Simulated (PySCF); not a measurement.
Isomers of C7H9F, mass 112.069 u with the commonest isotopes. The calculation used PBE0/def2-SVPD in PySCF (dipole) on a GFN2-xTB geometry, gas phase. One conformer each, none proved a minimum here; rigid rotors.

Problem. Order these by rotational constant A, smallest first.
A. `[F:1][C@@H:2]1[CH:3]=[CH:4][CH:5]=[CH:6][CH2:7][CH2:8]1` with F1–C2–C3–C4 -170°, C3–C4–C5–C6 16°, C5–C6–C7–C8 10°, C6–C7–C8–C2 -58°
B. `CC1=C(F)[C@@H]2C[C@@H]2C1`
C. `[F:1][CH2:2][C:3]1=[CH:4][CH2:5][C@@H:6]2[CH2:7][C@H:8]12` with F1–C2–C3–C4 -5°
D. `[CH2:1]=[CH:2][C:3](=[CH2:4])/[CH:5]=[CH:6]/[CH2:7][F:8]` with C1–C2–C3–C4 150°, C2–C3–C5–C6 -30°, C5–C6–C7–F8 -3°
E. `[CH2:1]=[C:2]([CH3:3])[C@@H:4]1[C@H:5]2[C@@H:6]([F:7])[C@@H:8]12` with C1–C2–C4–C5 36°

Solution. B (3071 MHz), A (3345 MHz), D (3581 MHz), C (4535 MHz), E (4752 MHz).

Problem. Order these by dipole moment, largest first.
A. `[CH2:1]=[C:2]([CH3:3])[C@@H:4]1[C@H:5]2[C@@H:6]([F:7])[C@@H:8]12` with C1–C2–C4–C5 36°
B. `[F:1][CH2:2][C:3]1=[CH:4][CH2:5][C@@H:6]2[CH2:7][C@H:8]12` with F1–C2–C3–C4 -5°
C. `[CH2:1]=[CH:2][C:3](=[CH2:4])/[CH:5]=[CH:6]/[CH2:7][F:8]` with C1–C2–C3–C4 150°, C2–C3–C5–C6 -30°, C5–C6–C7–F8 -3°

Solution. B (2.05 D), A (1.89 D), C (1.72 D).

Problem. Order these by radius of gyration √(Σ m r²/M), largest first.
A. `[F:1][CH2:2][C:3]1=[CH:4][CH2:5][C@@H:6]2[CH2:7][C@H:8]12` with F1–C2–C3–C4 -5°
B. `[CH2:1]=[CH:2][C:3](=[CH2:4])/[CH:5]=[CH:6]/[CH2:7][F:8]` with C1–C2–C3–C4 150°, C2–C3–C5–C6 -30°, C5–C6–C7–F8 -3°
C. `[CH2:1]=[C:2]([CH3:3])[C@@H:4]1[C@H:5]2[C@@H:6]([F:7])[C@@H:8]12` with C1–C2–C4–C5 36°
D. `CC1=C(F)[C@@H]2C[C@@H]2C1`
E. `[F:1][C@@H:2]1[CH:3]=[CH:4][CH:5]=[CH:6][CH2:7][CH2:8]1` with F1–C2–C3–C4 -170°, C3–C4–C5–C6 16°, C5–C6–C7–C8 10°, C6–C7–C8–C2 -58°

Solution. B (2.275 Å), C (2.086 Å), A (1.982 Å), E (1.919 Å), D (1.851 Å).

```json
{"SMILES": "C=CC(=C)/C=C/CF", "point group": "C1", "Ia (u·Å²)": "141.13", "Ib (u·Å²)": "451.96", "Ic (u·Å²)": "566.46", "κ": "-0.83", "μa (D)": "0.63", "μb (D)": "1.31", "μc (D)": "0.91"}
{"SMILES": "FCC1=CC[C@@H]2C[C@H]12", "point group": "C1", "Ia (u·Å²)": "111.45", "Ib (u·Å²)": "348.04", "Ic (u·Å²)": "420.61", "κ": "-0.85", "μa (D)": "1.70", "μb (D)": "1.10", "μc (D)": "0.36"}
{"SMILES": "F[C@@H]1C=CC=CCC1", "point group": "C1", "Ia (u·Å²)": "151.08", "Ib (u·Å²)": "273.70", "Ic (u·Å²)": "400.26", "κ": "-0.44", "μa (D)": "1.87", "μb (D)": "0.61", "μc (D)": "0.12"}
{"SMILES": "CC1=C(F)[C@@H]2C[C@@H]2C1", "point group": "C1", "Ia (u·Å²)": "164.59", "Ib (u·Å²)": "240.53", "Ic (u·Å²)": "362.47", "κ": "-0.16", "μa (D)": "1.09", "μb (D)": "1.47", "μc (D)": "0.12"}
{"SMILES": "C=C(C)[C@@H]1[C@H]2[C@@H](F)[C@@H]12", "point group": "–", "Ia (u·Å²)": "106.35", "Ib (u·Å²)": "400.80", "Ic (u·Å²)": "468.01", "κ": "-0.90", "μa (D)": "1.12", "μb (D)": "1.53", "μc (D)": "0.06"}
{"SMILES": "C=CCC1(CF)C=C1", "point group": "C1", "Ia (u·Å²)": "164.79", "Ib (u·Å²)": "347.26", "Ic (u·Å²)": "444.43", "κ": "-0.67", "μa (D)": "0.83", "μb (D)": "1.50", "μc (D)": "0.83"}
```

Run times: 6 timed runs behind this (TDDFT PBE0/def2-SVPD; inputs of 17 atoms) took 48 to 96 s of wall time each (median 69 s), on one thread of various Arm Neoverse and Intel Xeon processors (where recorded). Some hosts were shared with other jobs.
